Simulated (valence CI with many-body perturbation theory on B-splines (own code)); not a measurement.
## Cm65+: electric-dipole lines

Computed by valence CI with perturbative core correlation (CI+MBPT): three valence electrons over a frozen Dirac-Fock core [Ar] 3d10, radial functions for each j: 11 s, 11 p, 10 d, 8 f, 5 g, 2 h, with the one-electron correlation potential Σ1 (screened to all orders), the two-electron term Σ2, the three-electron term Σ3, Breit, model QED; selected single and double excitations, second order for the rest, scaled by the run's own slope (own B-spline code, finite nucleus).

No measured spectrum was set against this ion. As an estimate, large intervals hold to a few tenths of a per cent, small ones and those within an open d or f shell to about a per cent.

Lines 151 to 200 of 554 in falling wavelength, among levels below 1855.3 eV, chosen from the strongest by gf and those to the six lowest levels. Wavelengths and rates use the calculated energies. Electric multipoles are in the length gauge, E1 and E2 with the static RPA response of the core. Weak lines are less certain than strong ones. Lines between different terms over intervals too small for the method are left out, as are lines whose strength nearly cancels. The highest levels of a list are the least certain.

Levels are named by their leading jj configuration (3d3/2^4 stands for four electrons in 3d with j = 3/2), which in mixed levels can hold well under half, so a name can repeat and another be missing. Letters in brackets count levels of one name in rising energy.

| λ vac (nm) | Upper | Lower | A (s⁻¹) | S (a.u.) with core polarisation | S without |
| --- | --- | --- | --- | --- | --- |
| 3.952 | (4s 4d5/2 4f5/2) J=1/2 [b] | (4s 4p3/2 4f5/2) J=3/2 [b] | 1.06e+12 | 6.44e-02 | 6.73e-02 |
| 3.948 | (4s 4d5/2 4f5/2) J=7/2 [a] | (4s 4d3/2 4d5/2) J=5/2 [b] | 1.58e+11 | 3.85e-02 | 4.02e-02 |
| 3.944 | (4s 4d5/2 4f7/2) J=9/2 | (4s 4p3/2 4f7/2) J=7/2 [a] | 4.26e+11 | 1.29e-01 | 1.35e-01 |
| 3.940 | (4s 4p1/2 4d5/2) J=3/2 | (4s 4p1/2 4p3/2) J=3/2 [b] | 2.20e+11 | 2.66e-02 | 2.78e-02 |
| 3.938 | (4s 4d5/2 4f5/2) J=11/2 | (4s 4p3/2 4f7/2) J=9/2 [a] | 1.26e+12 | 4.54e-01 | 4.74e-01 |
| 3.938 | (4s 4d5/2^2) J=3/2 | (4s 4p3/2 4d5/2) J=1/2 | 6.88e+11 | 8.30e-02 | 8.67e-02 |
| 3.936 | (4s 4d5/2 4f5/2) J=3/2 [b] | (4s 4p3/2 4f5/2) J=5/2 [b] | 3.46e+11 | 4.16e-02 | 4.34e-02 |
| 3.934 | (4s 4d5/2^2) J=1/2 | (4s 4p3/2 4d5/2) J=3/2 [b] | 1.19e+12 | 7.14e-02 | 7.46e-02 |
| 3.934 | (4p1/2 4d3/2 4d5/2) J=5/2 [a] | (4p1/2 4p3/2 4d3/2) J=5/2 [a] | 4.07e+11 | 7.34e-02 | 7.66e-02 |
| 3.925 | (4p1/2 4d3/2 4d5/2) J=3/2 [b] | (4p1/2 4p3/2 4d3/2) J=1/2 [b] | 2.46e+11 | 2.93e-02 | 3.06e-02 |
| 3.924 | (4s 4d3/2 4d5/2) J=3/2 [b] | (4s 4p3/2 4d3/2) J=3/2 [b] | 5.78e+11 | 6.90e-02 | 7.20e-02 |
| 3.923 | (4p1/2 4d3/2 4d5/2) J=3/2 [a] | (4p1/2 4p3/2 4d3/2) J=3/2 [a] | 5.39e+11 | 6.43e-02 | 6.71e-02 |
| 3.920 | (4s 4d5/2 4f5/2) J=9/2 [a] | (4s 4p3/2 4f5/2) J=7/2 [a] | 1.02e+12 | 3.05e-01 | 3.18e-01 |
| 3.916 | (4s 4d3/2 4d5/2) J=5/2 [a] | (4s 4p3/2 4d3/2) J=5/2 [a] | 2.94e+11 | 5.22e-02 | 5.45e-02 |
| 3.915 | (4p1/2^2 4d5/2) J=5/2 | (4p1/2^2 4p3/2) J=3/2 | 7.70e+11 | 1.37e-01 | 1.43e-01 |
| 3.915 | (4p1/2 4d5/2^2) J=1/2 | (4p1/2 4p3/2 4d5/2) J=1/2 | 4.94e+11 | 2.93e-02 | 3.05e-02 |
| 3.910 | (4p1/2 4d5/2^2) J=1/2 | (4p1/2 4p3/2 4d5/2) J=3/2 [b] | 1.32e+12 | 7.80e-02 | 8.15e-02 |
| 3.908 | (4p1/2 4p3/2 4d5/2) J=3/2 [b] | (4p1/2 4p3/2^2) J=1/2 | 8.14e+11 | 9.59e-02 | 1.00e-01 |
| 3.906 | (4s 4d3/2 4d5/2) J=5/2 [a] | (4s 4p3/2 4d3/2) J=3/2 [a] | 1.84e+11 | 3.25e-02 | 3.40e-02 |
| 3.905 | (4s 4d5/2^2) J=9/2 | (4s 4p3/2 4d5/2) J=7/2 [a] | 1.14e+12 | 3.34e-01 | 3.49e-01 |
| 3.903 | (4p1/2 4p3/2 4d5/2) J=1/2 | (4p1/2 4p3/2^2) J=1/2 | 1.07e+12 | 6.30e-02 | 6.58e-02 |
| 3.901 | (4s 4p3/2 4d5/2) J=5/2 [a] | (4s 4p3/2^2) J=5/2 | 7.45e+11 | 1.31e-01 | 1.37e-01 |
| 3.897 | (4p1/2 4d3/2 4d5/2) J=1/2 | (4p1/2 4p3/2 4d3/2) J=1/2 [a] | 8.15e+11 | 4.76e-02 | 4.97e-02 |
| 3.893 | (4p1/2 4d3/2 4d5/2) J=3/2 [b] | (4p1/2 4p3/2 4d3/2) J=3/2 [b] | 2.93e+11 | 3.42e-02 | 3.56e-02 |
| 3.892 | (4s 4d5/2 4f5/2) J=7/2 [a] | (4s 4p3/2 4f5/2) J=5/2 [a] | 9.08e+11 | 2.11e-01 | 2.21e-01 |
| 3.890 | (4s 4p3/2 4d5/2) J=1/2 | (4s 4p3/2^2) J=1/2 | 1.16e+12 | 6.75e-02 | 7.05e-02 |
| 3.868 | (4s 4d5/2 4f5/2) J=9/2 [a] | (4s 4d3/2 4d5/2) J=7/2 [b] | 2.31e+11 | 6.60e-02 | 6.88e-02 |
| 3.868 | (4s 4p1/2 4d5/2) J=7/2 | (4s 4p1/2 4p3/2) J=5/2 | 8.10e+11 | 1.85e-01 | 1.93e-01 |
| 3.865 | (4s 4d5/2^2) J=1/2 | (4s 4p3/2 4d5/2) J=1/2 | 6.26e+11 | 3.57e-02 | 3.72e-02 |
| 3.864 | (4s 4p1/2 4f5/2) J=5/2 [b] | (4s 4p1/2 4d3/2) J=3/2 [b] | 4.55e+11 | 7.77e-02 | 8.10e-02 |
| 3.864 | (4s 4d5/2 4f5/2) J=5/2 [a] | (4s 4p3/2 4f5/2) J=3/2 [a] | 5.07e+11 | 8.67e-02 | 9.05e-02 |
| 3.860 | (4s 4d5/2 4f5/2) J=3/2 [a] | (4s 4p3/2 4f5/2) J=1/2 | 3.32e+11 | 3.77e-02 | 3.94e-02 |
| 3.855 | (4s 4d5/2^2) J=5/2 | (4s 4p3/2 4d5/2) J=3/2 [a] | 2.68e+11 | 4.54e-02 | 4.74e-02 |
| 3.854 | (4s^2 4d5/2) J=5/2 | (4s^2 4p3/2) J=3/2 | 1.04e+12 | 1.77e-01 | 1.85e-01 |
| 3.849 | (4p3/2^2 4d5/2) J=3/2 | (4p3/2^3) J=3/2 | 1.54e+12 | 1.73e-01 | 1.81e-01 |
| 3.845 | (4p1/2 4d5/2^2) J=5/2 | (4s 4d3/2^2) J=5/2 | 2.85e+11 | 4.80e-02 | 5.01e-02 |
| 3.843 | (4s 4d5/2^2) J=7/2 | (4s 4p3/2 4d5/2) J=7/2 [b] | 4.28e+11 | 9.60e-02 | 1.00e-01 |
| 3.843 | (4s 4d3/2 4d5/2) J=3/2 [a] | (4s 4p3/2 4d3/2) J=1/2 [a] | 4.15e+11 | 4.65e-02 | 4.86e-02 |
| 3.840 | (4s 4d3/2 4d5/2) J=3/2 [a] | (4s 4p3/2 4d3/2) J=3/2 [a] | 4.36e+11 | 4.88e-02 | 5.09e-02 |
| 3.840 | (4p1/2 4p3/2 4f5/2) J=5/2 [b] | (4p1/2 4p3/2 4d3/2) J=3/2 [b] | 9.54e+11 | 1.60e-01 | 1.67e-01 |
| 3.836 | (4p1/2 4p3/2 4f5/2) J=3/2 [b] | (4p1/2 4p3/2 4d3/2) J=1/2 [b] | 6.00e+11 | 6.69e-02 | 6.98e-02 |
| 3.835 | (4p1/2 4p3/2 4d5/2) J=5/2 [b] | (4p1/2 4p3/2^2) J=5/2 | 2.11e+11 | 3.53e-02 | 3.69e-02 |
| 3.835 | (4s 4d5/2^2) J=5/2 | (4s 4p3/2 4d5/2) J=7/2 [a] | 1.63e+11 | 2.73e-02 | 2.85e-02 |
| 3.833 | (4p1/2 4p3/2 4d5/2) J=7/2 [b] | (4p1/2 4p3/2^2) J=5/2 | 1.46e+12 | 3.25e-01 | 3.40e-01 |
| 3.831 | (4s 4p1/2 4d5/2) J=5/2 [a] | (4s 4p1/2 4p3/2) J=3/2 [a] | 9.70e+11 | 1.61e-01 | 1.69e-01 |
| 3.829 | (4s 4d5/2 4f5/2) J=3/2 [a] | (4s 4p3/2 4f5/2) J=5/2 [a] | 2.91e+11 | 3.22e-02 | 3.36e-02 |
| 3.828 | (4s 4d5/2 4f5/2) J=5/2 [b] | (4s 4d3/2 4d5/2) J=3/2 [b] | 3.05e+11 | 5.07e-02 | 5.29e-02 |
| 3.827 | (4s 4d5/2 4f5/2) J=7/2 [b] | (4s 4d3/2 4d5/2) J=5/2 [b] | 3.21e+11 | 7.10e-02 | 7.41e-02 |
| 3.823 | (4s 4d5/2 4f5/2) J=1/2 [a] | (4s 4p3/2 4f5/2) J=1/2 | 8.44e+11 | 4.66e-02 | 4.86e-02 |
| 3.822 | (4s 4p3/2 4d5/2) J=3/2 [b] | (4s 4p3/2^2) J=1/2 | 8.90e+11 | 9.81e-02 | 1.02e-01 |

The calculation behind this took 1.9 min on one thread of Arm Neoverse V1. The host was shared with other jobs.
